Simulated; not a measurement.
## Molecular dynamics of B9H3N10

The input (input.yaml):

```yaml
accuracy: low
crystal:
  lattice:
    - [7.53, 0.0, 0.0]
    - [-3.765, 6.521171, 0.0]
    - [0.0, 0.0, 11.0]
  atoms:
    - { symbol: B, position: [-0.01165517, -0.02807591, 0.06422966] }
    - { symbol: "N", position: [0.21068321, 0.08308356, 0.06477615] }
    - { symbol: B, position: [-0.01159108, 0.30556994, 0.06347908] }
    - { symbol: "N", position: [0.21070219, 0.41647149, 0.0639256] }
    - { symbol: B, position: [-0.01144586, 0.63834942, 0.06414939] }
    - { symbol: "N", position: [0.21081517, 0.74988274, 0.06239717] }
    - { symbol: B, position: [0.32179804, -0.0282381, 0.06346038] }
    - { symbol: "N", position: [0.54405112, 0.08313146, 0.06357278] }
    - { symbol: B, position: [0.32178859, 0.30548315, 0.06453327] }
    - { symbol: "N", position: [0.54406555, 0.41648044, 0.06449577] }
    - { symbol: B, position: [0.32162623, 0.63870539, 0.06371072] }
    - { symbol: "N", position: [0.54404159, 0.74979078, 0.06423134] }
    - { symbol: B, position: [0.65516283, -0.02796087, 0.06386487] }
    - { symbol: "N", position: [0.87737437, 0.08312883, 0.06399643] }
    - { symbol: B, position: [0.65548852, 0.30548416, 0.06338359] }
    - { symbol: "N", position: [0.8772848, 0.41631199, 0.06174025] }
    - { symbol: B, position: [0.65522889, 0.6387333, 0.06430605] }
    - { symbol: "N", position: [0.87740084, 0.74978878, 0.06440831] }
    - { symbol: "N", position: [0.99047026, 0.66032986, 0.35247882] }
    - { symbol: H, position: [1.03220887, 0.65548952, 0.4404469] }
    - { symbol: H, position: [1.0694841, 0.81094804, 0.3268622] }
    - { symbol: H, position: [0.83956885, 0.62193471, 0.35518766] }
basis:
  ecutwfc: 420.0
kpoints:
  mp_grid: { grid: [2, 2, 1] }
hamiltonian:
  xc: pbe
  dispersion: d3bj
scf:
  occupations: { method: fermi_dirac, width: 0.05 }
  lower_state_search: "off"
md:
  timestep: 0.5
  n_steps: 270
  ensemble: nvt_langevin
  temperature: 1200.0
  initial_velocities: maxwell_boltzmann
  seed: 817976
  friction: 0.005
```

Run as:

```bash
$ dft run input.yaml --threads 1 --pin off --max-ram 3072MiB --backend cpu --events-out ev --progress --plain --runs-dir out
```

It starts from a partly relaxed structure (largest force component 0.08 eV/Å).

Output, in part (step lines):

```
md step     0: t =     0.00 fs  T =  1145.5 K  F+E_penalty+E_count = -5316.03667586 eV  E_kin = 3.257352 eV  (7 SCF iters)
[... lines left out ...]
```

The steps, from the saved trajectory:

```tsv
time (fs)	T (K)	potential energy less start (eV)
0.0	1145	0.000
4.5	582	1.449
9.0	492	1.847
13.5	604	1.382
18.0	700	1.204
22.5	679	1.334
27.0	474	1.968
31.5	483	1.880
36.0	663	1.668
40.5	697	1.654
45.0	615	2.015
49.5	684	2.006
54.0	857	1.594
58.5	1012	1.498
63.0	650	2.334
67.5	877	1.733
72.0	958	1.592
76.5	875	2.001
81.0	850	2.144
85.5	606	3.043
90.0	817	2.536
94.5	1166	1.744
99.0	876	2.458
103.5	745	2.833
108.0	971	2.356
112.5	1171	1.968
117.0	1109	2.321
121.5	900	2.827
126.0	1110	2.414
130.5	1124	2.080
135.0	878	2.559
```

The run went to its last step. The mean temperature of the second half is 21 % below the set value. A run of 0.14 ps of so small a system gives no equilibrium averages. Limits of this set-up: slab without dipole correction, low accuracy level.

Mean squared displacements from the first frame to the last, about the centre of mass: B 0.02 Å², N 0.10 Å², H 1.50 Å².

Last frame:

```xyz
22
Lattice="7.5300 0.0000 0.0000 -3.7650 6.5212 0.0000 0.0000 0.0000 11.0000" Properties=species:S:1:pos:R:3
B -0.202 -0.187 1.004
N 1.063 0.538 0.922
B -1.537 1.905 0.812
N -0.274 2.733 0.774
B -2.717 4.185 0.907
N -1.486 4.976 0.906
B 2.290 -0.198 0.865
N 3.449 0.495 0.687
B 0.908 1.952 0.719
N 2.253 2.686 0.945
B -0.205 4.209 0.850
N 1.046 4.885 0.599
B 4.749 -0.236 0.678
N 6.004 0.539 0.794
B 3.518 1.990 0.768
N 4.715 2.601 0.751
B 2.255 4.105 0.881
N 3.528 4.830 0.833
N 5.318 3.910 4.586
H 6.290 3.750 4.961
H 5.136 4.742 3.964
H 4.612 3.630 5.294
```

Time of the run: 12 min on 1 thread of Intel(R) Xeon(R) 6975P-C (Granite Rapids), on a shared host, peak memory 0.79 GiB.
